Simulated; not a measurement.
Reactions of C$_{2}$H$_{8}$O$_{2}$Si (`CC[SiH](O)O`).

Program: an electronic-structure code. Geometries: PBE0-D4/def2-TZVP. ΔE: electronic, gas phase. CCSD(T)/CBS is the MP2 limit (def2-TZVPP, def2-QZVPP) plus CCSD(T) − MP2 in def2-TZVPP, frozen cores. This one scheme is used for every species. Functionals use def2-TZVPP. B3LYP here is the variant with VWN-RPA as its local correlation; programs differ in this. No spin–orbit coupling; open shells (•) take unrestricted orbitals. For Ga outer-core shells are correlated without core-valence functions, which leaves a few kJ/mol of doubt a bond. Scalar relativity is left out up to krypton. One conformer a species, not always the lowest.

```tsv
reaction	PBE-D4 (kJ/mol)	B3LYP-D4 (kJ/mol)	CCSD/CBS(def2) (kJ/mol)	B2PLYP (kJ/mol)	CCSD(T)/CBS(def2) (kJ/mol)
`CC[SiH](O)O` → `OO` + `CC[SiH]`	741	765	793	780	789
`CC[SiH](O)O` + `OC(F)F` → `CCOC(F)F` + `O[SiH2]O`	81	76	78	74	79
`CC[SiH](O)O` + H–F → `O[SiH](O)CF` + CH₄	53	47	63	50	65
`CC[SiH](O)O` → `O[SiH2]O` + `C=C`	156	141	145	136	146
`CC[SiH](O)O` → `[CH3]`• + `[CH2][SiH](O)O`•	394	374	380	375	392
`CC[SiH](O)O` + CH₃OH → `CO[SiH](O)O` + `CC`	-111	-125	-124	-128	-122
`CC[SiH](O)O` → `CC` + `O[Si]O`	119	119	130	117	130
`CC[SiH](O)O` → H₂O + `CC[Si]O`	279	290	298	295	296
`CC[SiH](O)O` + `[BH2][GaH][OH]` → `[BH2][GaH][O]CC` + `O[SiH2]O`	81	75	81	76	82
`CC[SiH](O)O` → `C[SiH2]C(O)O`	293	314	329	323	326
```

Largest T1 diagnostic: 0.015, for `[BH2][GaH][OH]`.

Wall times of runs on species here (2 to 13 atoms): PBE0-D4/def2-TZVPP single point (21 runs), 0.15 to 5.5 s each on 2 to 4 threads, plus one NVIDIA H100 GPU for one of the runs; PBE0-D4/def2-TZVP vibrational analysis (17 runs), 0.8 s to 3.3 min each on 2 to 4 threads. They ran on various AMD EPYC, Arm Neoverse and Intel Xeon processors (where recorded). Some hosts and some GPUs were shared, and the program was a development build.
